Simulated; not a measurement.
Species: Md II. Configuration: [Rn] 5f13 7s1. All-electron calculation, Dirac Kohn-Sham, PBEsol, spin-unpolarised, spherical densities, finite nucleus; open shells fill j = l - 1/2 first; Fermi nuclear charge, rms radius 5.89 fm (estimated from 0.836 A^(1/3) + 0.57 fm). Program: a radial shooting solver on a logarithmic mesh with Libxc functionals.

Normalised radial functions P(r) = r R(r) (large component), r in bohr:

```
   r/bohr * 6s1/2 (the largest magnitude, 1.06, reaches the edge; | marks zero)
0.0004963                             | *
0.0008021                             | *
 0.001286                             |  *
 0.002078                             |  *
 0.003332                             |   *
 0.005384                             |   *
 0.008701                             | *
  0.01395                            *|
  0.02254                         *   |
  0.03643                        *    |
  0.05841                             |*
  0.09439                             |       *
   0.1513                          *  |
   0.2446                    *        |
   0.3952                             |            *
   0.6336                             | *
    1.024  *                          |
    1.655            *                |
    2.653                          *  |
    4.288                             *
    6.874                             *
    11.11                             *
```

6s1/2: eigenvalue -68.313 eV, 5 radial nodes at r = 0.0129, 0.0543, 0.140, 0.306, 0.651 bohr, <r> = 1.23 bohr, 90 % of the charge inside 1.76 bohr.

Cost: the run behind this took 0.22 s of wall time on one thread (processor not recorded).
